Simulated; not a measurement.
Results at the PBE0-D4/def2-TZVP geometry: LUMO energy (PBE/def2-TZVPP) -0.44 eV; size of the dipole moment (B3LYP/def2-TZVPP) 0.94 D; size of the dipole moment (PBE/def2-TZVPP) 1.00 D.

**Question.** Which molecule gave them?
A. `CC#[C][SnH3]`
B. `NC(S)C=O`
C. `O[SiH2][CH2][GaH2]`
D. `O=CBO[SiH3]`

**Answer.** A. The others give `O=CBO[SiH3]`: -3.71, 1.16, 0.94; `NC(S)C=O`: -2.42, 1.76, 1.67; `O[SiH2][CH2][GaH2]`: -1.50, 2.10, 2.01.

B3LYP here is the variant with VWN-RPA as its local correlation; programs differ in this.

Wall-clock times of runs on species here: PBE0-D4/def2-TZVP vibrational analysis (2 runs), 63 s to 1.9 min each. They ran on 2 to 4 threads of AMD EPYC 7R13 (where recorded), plus one NVIDIA H100 GPU for one of the runs. Some shared hosts and GPUs; development build.
